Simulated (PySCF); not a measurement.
Species: C6H12P2.
Cartesian coordinates in Å at the PBE0-D3(BJ)/def2-SVP level; atoms count from 1:
```
atom  x, y, z in Å
C1     3.2831   -2.1547    0.3986
C2     1.9431   -1.5998    0.4556
C3     0.8172   -1.1338    0.4900
P4    -0.8257   -0.5071    0.7010
C5    -0.5357    1.2875    0.2892
C6     0.2765    2.0051    1.3556
C7    -1.6025   -1.0881   -0.8827
P8    -1.8384   -2.9267   -1.0499
H9     4.0146   -1.3954    0.0802
H10    3.3302   -2.9861   -0.3226
H11    3.6005   -2.5419    1.3798
H12   -1.5404    1.7355    0.1987
H13   -0.0526    1.3653   -0.6989
H14    0.4032    3.0700    1.1066
H15   -0.2115    1.9448    2.3409
H16    1.2793    1.5610    1.4523
H17   -1.0339   -0.7395   -1.7610
H18   -2.6033   -0.6278   -0.9411
H19   -2.3356   -3.1598    0.2713
H20   -0.5055   -3.3060   -0.6986
```

Computed with PySCF at PBE0/pcSseg-1 and wB97X-D/def2-SVPD, non-relativistic, on one gas-phase PBE0-D3(BJ)/def2-SVP geometry that isn't relaxed in the solvent. The solvent is an IEF-PCM continuum (cavity from Bondi-type radii × 1.2). Specific hydrogen bonds and non-electrostatic terms are outside this model.

Gas phase at PBE0/pcSseg-1: HOMO -6.42 eV, LUMO 0.04 eV, dipole 2.07 D.

Question: What does the continuum do to the energy, the frontier levels and the dipole at PBE0/pcSseg-1 in chloroform?

Answer: 
| solvent | ε | E(solvent) − E(gas) (kcal/mol) | polarisation term (kcal/mol) | distortion of the solute (kcal/mol) | HOMO (eV) | LUMO (eV) | dipole (D) |
| --- | --- | --- | --- | --- | --- | --- | --- |
| chloroform | 4.711 | -3.76 | -4.17 | 0.41 | -6.48 | 0.05 | 2.43 |

Polarisation term: ½ Σ q·V over the induced surface charges. Distortion: the rise of the solute's own energy as its density leaves the gas-phase optimum.

Question: Which radius a makes the point-dipole formula ΔE = −[(ε − 1)/(2ε + 1)]·μ²/a³ give the value in chloroform, with the gas-phase dipole?

Answer: μ = 0.813 au and |ΔE| = 0.00599 Eh give a = 1.80 Å; the farthest nucleus lies 4.03 Å from the centroid of the nuclei, so such a sphere wouldn't even hold the nuclei. The formula assumes a rigid point dipole at the centre of a sphere.

Question: Give the dipole vector in the frame of the coordinates (D, pointing from negative to positive charge), gas and chloroform.

Answer: Gas (1.78, 1.02, -0.29), solvent (2.01, 1.28, -0.47). Its length changes by +17 % and its direction by 4°.

Question: Which ESP-fitted charges (PBE0/pcSseg-1) respond most in chloroform (means over atoms taken as equivalent)?

Answer: 
| atoms | environment | gas (e) | solvent (e) | change |
| --- | --- | --- | --- | --- |
| P4 | phosphine phosphorus | -0.297 | -0.356 | -0.059 |
| P8 | phosphine phosphorus | -0.376 | -0.428 | -0.052 |
| C7 | sp3 carbon bound to phosphorus | +0.006 | +0.054 | +0.048 |
| C5 | sp3 carbon bound to phosphorus | +0.195 | +0.224 | +0.029 |
| C3 | alkyne carbon | -0.167 | -0.180 | -0.013 |
| H19/H20 | P–H hydrogen | +0.151 | +0.164 | +0.013 |
| C6 | methyl carbon | -0.234 | -0.245 | -0.011 |
| H9/H10/H11 | methyl hydrogen | +0.179 | +0.190 | +0.011 |
| C2 | alkyne carbon | +0.132 | +0.123 | -0.009 |
| C1 | propargylic carbon | -0.522 | -0.531 | -0.009 |
| H12/H13 | methylene hydrogen | -0.001 | +0.002 | +0.003 |
| H17/H18 | methylene hydrogen | +0.108 | +0.111 | +0.003 |

Gas phase at wB97X-D/def2-SVPD: HOMO -8.16 eV, LUMO 1.71 eV, dipole 2.03 D.

Question: What does the continuum do to the energy, the frontier levels and the dipole at wB97X-D/def2-SVPD in chloroform?

Answer: 
```json
{"solvent": "chloroform", "ε": "4.711", "E(solvent) − E(gas) (kcal/mol)": "-3.65", "polarisation term (kcal/mol)": "-4.15", "distortion of the solute (kcal/mol)": "0.50", "HOMO (eV)": "-8.23", "LUMO (eV)": "1.72", "dipole (D)": "2.49"}
```

Question: How does the static polarisability (wB97X-D/def2-SVPD, frozen core, with the continuum's full static response) change?

Answer: 
```
    medium  isotropic (au)  principal values (au)  ⟨r²⟩ of the electrons (bohr²)
       gas           127.8     97.7, 138.5, 147.1                         1933.3
chloroform           162.9    129.4, 171.4, 187.9                         1932.2
```

The isotropic value in chloroform is 1.27 times the gas-phase one; no cavity-field correction is applied. ⟨r²⟩ is taken about the centre of nuclear charge.

The pairwise dispersion term of wB97X-D wasn't added to the energies; at a given geometry it leaves orbitals and properties as they are.

Wall time of the runs with 20 atoms in the input: PBE0/pcSseg-1 NMR shielding (2 runs), 35 to 42 s each; TDDFT wB97X-D/def2-SVPD (2 runs), 65 s to 4 min each. They ran on one thread of Arm Neoverse V2. Each time covers all that its run computed. The hosts were shared with other jobs, which can slow a run.
